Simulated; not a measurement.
C2H9AlSi, SMILES `CC[SiH2][AlH2]`. Total charge 0; spin multiplicity 1. Geometry: relaxed with PBE0-D4/def2-TZVP. It is one conformer, not always the lowest.

```xyz
13

C     0.388   -1.715   -0.045
C     0.635   -0.521   -0.962
Si    0.516    1.136   -0.064
Al   -1.663    1.527    1.006
H    -0.615   -1.683    0.390
H     0.479   -2.663   -0.582
H     1.103   -1.737    0.782
H    -0.086   -0.520   -1.786
H     1.626   -0.592   -1.423
H     1.590    1.195    0.978
H     0.810    2.251   -1.017
H    -1.920    2.826    1.889
H    -2.864    0.495    0.834
```

Task: What is the dipole moment at ωB97M-V/def2-TZVPP? (Estimate.)

Result: the program gave: 0.90 D, with components (0.13, -0.75, -0.48) D in this frame, pointing from negative to positive charge.

Task: And with PBE, r2SCAN, B3LYP? (An estimate is asked.)

Result: Computed: PBE 1.00 D, r2SCAN 0.99 D, B3LYP 0.93 D.

Task: Give the Mulliken charges with ωB97M-V, B3LYP, r2SCAN in def2-TZVPP. (An estimate is asked.)

Result: Computed: 
```tsv
atom	ωB97M-V	B3LYP	r2SCAN
C1	-0.33	-0.26	-0.15
C2	-0.30	-0.21	-0.15
Si3	0.03	0.11	0.07
Al4	0.33	0.37	0.45
H5	0.10	0.09	0.05
H6	0.11	0.09	0.05
H7	0.11	0.09	0.05
H8	0.11	0.08	0.05
H9	0.11	0.08	0.05
H10	-0.03	-0.08	-0.08
H11	-0.03	-0.08	-0.08
H12	-0.11	-0.14	-0.16
H13	-0.11	-0.14	-0.16
```

B3LYP here is the variant with VWN-RPA as its local correlation; programs differ in this.

Wall times of runs on this molecule (13 atoms): PBE0-D4/def2-TZVPP single point, 3.4 s; wB97M-V/def2-TZVPP single point, 13 s; PBE0-D4/def2-TZVP relaxation, 33 s. They ran on 4 threads of Arm Neoverse V1. The hosts were shared with other jobs. The program was a development build.
